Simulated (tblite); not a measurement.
Species: C5H11OSi (doublet state).
Z-matrix (Å and degrees, GFN2-xTB geometry), rows numbered from 1:
```
C 
C   1  1.5303
O   2  1.4123  1  110.78
C   2  1.5441  1  114.42  3   128.29
C   4  1.5373  2   89.16  1   107.80
C   5  1.4950  4   89.22  2     7.50
Si  6  1.8420  2  131.89  1    84.36
H   1  1.0881  2  109.52  3   -56.19
H   1  1.0862  2  110.34  3  -176.68
H   1  1.0890  2  109.79  3    63.61
H   3  0.9633  2  108.50  1   -60.07
H   4  1.0863  2  111.09  1  -137.42
H   4  1.0874  2  115.52  1   -11.45
H   5  1.0935  4  113.82  2  -108.33
H   5  1.0917  4  116.36  2   125.70
H   7  1.4716  6  113.31  2    75.52
H   7  1.4638  6  108.38  2  -163.40
H   7  1.4704  6  107.91  2   -43.30
```

Calculated harmonic vibrations of the isolated species, GFN2-xTB (tblite), most abundant isotopes, no scaling. The method is semi-empirical: single wavenumbers can be off by several per cent or more. Modes of hydrogen on silicon can be 10 to 20 % off. One conformer, not necessarily the lowest. Open shells enter through the occupations alone, without spin polarisation, and single modes of such species can be off by tens of per cent.

Harmonic wavenumbers (cm⁻¹): 38.4, 53.1, 124.6, 148.5, 206.4, 257.7, 308.9, 359.7, 384.4, 422.7, 510.3, 530.9, 561.6, 679.2, 765.4, 767.8, 802.0, 815.2, 901.4, 912.2, 971.1, 982.6, 1026.0, 1041.4, 1079.1, 1148.0, 1155.3, 1178.8, 1200.7, 1244.2, 1285.7, 1300.0, 1386.0, 1439.2, 1461.3, 1482.0, 1486.7, 2171.9, 2199.5, 2253.1, 2916.3, 2956.5, 3012.4, 3018.0, 3027.7, 3041.0, 3048.7, 3547.8.

A = 2960, B = 1654, C = 1385 MHz; mass 115.058 u (most abundant isotopes); point group C1, symmetry number 1; spin multiplicity 2.

Task: What is the zero-point energy?

Result: Half the sum of the wavenumbers: 30806 cm⁻¹ = 368.52 kJ/mol.

Task: Give the ideal-gas entropy at 298.15 K and 1 bar in the rigid-rotor, harmonic-oscillator model (classical rotation).

Result: Translation 168.04, rotation 118.20, vibration 116.78, spin (R ln 2) 5.76: S = 408.8 J/(mol K).

Task: And Cp and H(298.15 K) − H(0)?

Result: Cp = 155.45 J/(mol K), of which vibrations give 122.20 (their classical limit is 48 R = 399.1); H(298.15 K) − H(0) = 28.02 kJ/mol without the zero-point energy, 18.10 from vibrations.

Task: Blend soft modes into free rotors: weight 1/[1 + (100 cm⁻¹/ν̃)⁴] for the oscillator and the rest for a rotor with moment μB/(μ + B), μ = h/(8π²ν), B = 10⁻⁴⁴ kg m². What vibrational entropy results?

Result: 105.24 J/(mol K) in place of 116.78, which changes −T·S at 298.15 K by +3.44 kJ/mol.

Task: What must be added to the electronic energy to get the Gibbs energy at 298.15 K and 1 bar?

Result: ZPE + [H(298.15 K) − H(0)] − T·S = 368.52 + 28.02 − 121.88 = 274.66 kJ/mol.

Task: How do the functions run with temperature in this model?

Result: 
| T (K) | S (J/(mol K)) | Cp (J/(mol K)) | H − H(0) (kJ/mol) | G − H(0) (kJ/mol) | ln q(vib) |
| --- | --- | --- | --- | --- | --- |
| 100 | 291.7 | 74.4 | 5.36 | -23.82 | 1.89 |
| 200 | 355.5 | 114.3 | 14.78 | -56.32 | 4.34 |
| 300 | 409.8 | 156.2 | 28.31 | -94.62 | 6.79 |
| 500 | 507.6 | 229.2 | 67.25 | -186.56 | 11.69 |
| 800 | 631.9 | 298.5 | 147.36 | -358.13 | 18.77 |
| 1000 | 701.8 | 328.3 | 210.20 | -491.65 | 23.17 |

q(vib) and H(0) count from the zero-point level.

Hindered rotation and anharmonicity are outside this model. Other conformers, if any are populated, would add a mixing term that is left out. The structure is chiral; the term R ln 2 for an equal mix with its mirror image is left out.

The GFN2-xTB harmonic vibrations run behind this (18 atoms in its input) took 0.6 s (wall time) on one thread of Arm Neoverse V1. The host was shared with other jobs.
